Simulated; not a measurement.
`C[SiH](S)CF` + `CB(O)[SiH3]` → `C[SiH](O)S` + `CB([SiH3])CF`  (redistribution)

Gas-phase electronic energies from the program, PBE0-D4/def2-TZVP geometries. CCSD(T)/CBS is the MP2 limit (def2-TZVPP, def2-QZVPP) plus CCSD(T) − MP2 in def2-TZVPP, frozen cores. Each species was taken in one conformer, which may not be the lowest.

`C[SiH](S)CF`:

Z-matrix (Å, degrees):
```
C
Si 1 1.861
H 1 1.093 2 109.8
H 1 1.091 2 110.9 3 -120.2
H 1 1.093 2 111.0 3 119.4
S 2 2.143 1 113.2 3 -177.9
C 2 1.894 1 110.1 3 -56.8
H 2 1.485 1 111.7 3 65.1
H 6 1.344 2 94.6 1 53.8
F 7 1.395 2 110.0 1 53.0
H 7 1.096 2 111.3 1 -66.7
H 7 1.095 2 111.3 1 173.2
```

`CB(O)[SiH3]`:

Z-matrix (Å, degrees):
```
C
B 1 1.563
H 1 1.096 2 110.5
H 1 1.096 2 110.5 3 116.3
H 1 1.093 2 112.8 3 -121.8
O 2 1.359 1 117.7 3 121.7
Si 2 2.044 1 122.0 3 -58.3
H 6 0.961 2 114.0 1 -180.0
H 7 1.491 2 111.4 1 60.2
H 7 1.495 2 111.4 1 -179.7
H 7 1.491 2 111.5 1 -59.6
```

`C[SiH](O)S`:

```xyz
10

C    -1.130   -0.766    0.202
Si    0.370    0.304    0.391
O    -0.036    1.764   -0.251
S     2.112   -0.523   -0.540
H    -0.958   -1.749    0.644
H    -1.988   -0.303    0.697
H    -1.378   -0.899   -0.854
H     0.803    0.428    1.808
H     0.671    2.404   -0.352
H     1.535   -0.660   -1.746
```

`CB([SiH3])CF`:

Z-matrix (Å, degrees):
```
C
B 1 1.560
H 1 1.093 2 115.5
H 1 1.097 2 109.6 3 -122.9
H 1 1.097 2 109.8 3 123.2
Si 2 2.026 1 122.6 3 -179.5
C 2 1.558 1 118.2 3 0.5
H 6 1.490 2 110.2 1 119.7
H 6 1.490 2 110.4 1 -121.1
H 6 1.491 2 112.2 1 -0.6
F 7 1.390 2 115.7 1 179.9
H 7 1.101 2 109.6 1 57.6
H 7 1.101 2 109.6 1 -57.9
```

```json
{"species": "`C[SiH](S)CF`", "CCSD(T)/CBS(def2) energy (Eh)": "-866.99875"}
{"species": "`CB(O)[SiH3]`", "CCSD(T)/CBS(def2) energy (Eh)": "-431.35573"}
{"species": "`C[SiH](O)S`", "CCSD(T)/CBS(def2) energy (Eh)": "-803.78841"}
{"species": "`CB([SiH3])CF`", "CCSD(T)/CBS(def2) energy (Eh)": "-494.56089"}
```

Task: Work out ΔE.

Result: ΔE = (-803.78841) + (-494.56089) − (-866.99875) − (-431.35573) = 0.00518 Eh = +13.6 kJ/mol.

Largest T1 diagnostic among the species: 0.013.

From PBE to PBE0 (25 % exact exchange), in def2-TZVPP and without D4, ΔE moves by −4.8 kJ/mol. In def2-TZVPP, CCSD(T) changes the Hartree–Fock value by +11.6 kJ/mol (the triples alone add +2.6 kJ/mol) and MP2 changes it by +9.4 kJ/mol.

Wall times of runs on species here (10 to 13 atoms): PBE0-D4/def2-TZVPP single point (4 runs), 3.2 to 3.8 s each; MP2/def2-QZVPP single point (4 runs), 24 to 36 s each; PBE0-D4/def2-TZVP relaxation (4 runs), 32 to 63 s each; PBE0-D4/def2-TZVP vibrational analysis (3 runs), 2.5 to 3.5 min each; CCSD(T)/def2-TZVPP single point (4 runs), 1.9 to 4.9 min each. They ran on 2 to 4 threads of various Arm Neoverse and Intel Xeon processors. The hosts were shared, and the program was a development build.
